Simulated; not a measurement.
A set of 12 reactions (ligand exchange), with CCSD(T)/CBS values in kJ/mol:

```json
{"reaction": "`C[O][In]([OH])[SH]` + NH₃ → `C[O][In]([NH2])[SH]` + H₂O", "ΔE": "14.6"}
{"reaction": "`C[O][Sc]([NH2])[OH]` + H–F → `[NH2][Sc]([OH])[F]` + CH₃OH", "ΔE": "-42.0"}
{"reaction": "`[OH][Cd][Cl]` + CH₃SH → `C[S][Cd][Cl]` + H₂O", "ΔE": "-80.3"}
{"reaction": "`C=C(F)[SiH](O)O` + `N[SiH](Cl)Cl` → `O[SiH](O)N[SiH](Cl)Cl` + `C=CF`", "ΔE": "-82.4"}
{"reaction": "`CO[Si](Cl)(Cl)Cl` + H–F → `F[Si](Cl)(Cl)Cl` + CH₃OH", "ΔE": "-22.5"}
{"reaction": "`[NH2][AlH][Br]` + `BO` → `B[O][AlH][NH2]` + HBr", "ΔE": "33.4"}
{"reaction": "`O=CB[SiH3]` + `C[SeH]` → `C[Se]B[SiH3]` + `C=O`", "ΔE": "-113.2"}
{"reaction": "`[SiH3]C1=CN1[SiH3]` + `O[AsH2]` → `[SiH3]O[AsH2]` + `[SiH3]C1=CN1`", "ΔE": "-66.9"}
{"reaction": "`O=C[SiH2]Cl` + `BN` → `BN[SiH2]Cl` + `C=O`", "ΔE": "-70.6"}
{"reaction": "`C[Si](F)(F)[O][AlH2]` + HCl → `C[Si](F)(Cl)[O][AlH2]` + H–F", "ΔE": "50.0"}
{"reaction": "`B[SiH2][SiH2]Cl` + `N[SiH2][TeH]` → `B[Te][SiH2]N` + `[SiH3][SiH2]Cl`", "ΔE": "-97.7"}
{"reaction": "`BC[SiH](C)Cl` + H–F → `BC[SiH](F)Cl` + CH₄", "ΔE": "-140.0"}
```

Isolated molecules relaxed with PBE0-D4/def2-TZVP; ΔE leaves out vibrations. CBS: MP2 limit from def2 TZ/QZ plus the TZ coupled-cluster correction, frozen cores. This one scheme is used for every species. DFT in def2-TZVPP. B3LYP here is the variant with VWN-RPA as its local correlation; programs differ in this. Elements past krypton have def2 core potentials. For As, Br, Cd, In, Sc, Se, Te outer-core shells are correlated without core-valence functions, which leaves a few kJ/mol of doubt a bond. Scalar relativity is left out up to krypton. One conformer a species, not always the lowest. Close contacts that the SMILES don't draw, and that count in the energies: Cl···B 2.28 Å in `B[SiH2][SiH2]Cl`.

Question: Give the mean, mean absolute and largest difference (level minus CCSD(T)/CBS, kJ/mol) for: PBE-D4, r2SCAN-D4, B3LYP-D4, ωB97X-V, ωB97M-V, PBE, r2SCAN, PBE0, HF/def2-TZVPP, MP2/def2-TZVPP, SCS-MP2/def2-TZVPP, CCSD(T)/def2-TZVPP, HF/def2-QZVPP, SCS-MP2/def2-QZVPP. (Best estimate.)

Answer: Computed: 
```tsv
level	mean	mean absolute	largest
PBE-D4	5.1	9.0	16.9
r2SCAN-D4	1.3	6.3	-14.5
B3LYP-D4	0.3	5.0	-11.1
ωB97X-V	0.8	5.8	-16.5
ωB97M-V	0.7	4.7	-14.1
PBE	5.1	10.0	18.4
r2SCAN	1.3	7.0	-15.7
PBE0	2.0	6.2	-14.4
HF/def2-TZVPP	-7.1	12.3	-25.7
MP2/def2-TZVPP	-1.5	2.4	-5.5
SCS-MP2/def2-TZVPP	-1.9	4.0	-7.4
CCSD(T)/def2-TZVPP	-0.2	2.0	5.2
HF/def2-QZVPP	-7.3	13.4	-27.4
SCS-MP2/def2-QZVPP	-1.9	3.3	-7.3
```

The largest T1 diagnostic in the set is 0.021, for `O=CB[SiH3]` (customary mark 0.02).

CCSD(T)/CBS is a level of theory with its own doubt, and the functionals carry their triple-zeta basis error, so these figures describe this set and don't rank the functionals.

Wall times of runs on species here (2 to 13 atoms): PBE-D4/def2-TZVPP single point (42 runs), 0.2 to 7.5 s each on 2 to 4 threads, plus one NVIDIA H100 GPU for 2 of the runs; B97M-V/def2-TZVPP single point (36 runs), 0.45 to 19 s each on 2 to 4 threads, plus one NVIDIA H100 GPU for one of the runs; CCSD(T)/def2-QZVPP single point (13 runs), 0.75 to 87 s each on 2 to 4 threads, plus one NVIDIA H100 GPU for 2 of the runs; PBE0-D4/def2-TZVP vibrational analysis (36 runs), 0.8 s to 6.7 min each on 2 to 4 threads, plus one NVIDIA H100 GPU for one of the runs. They ran on various AMD EPYC, Arm Neoverse and Intel Xeon processors (where recorded). Some hosts and some GPUs were shared, and the program was a development build.
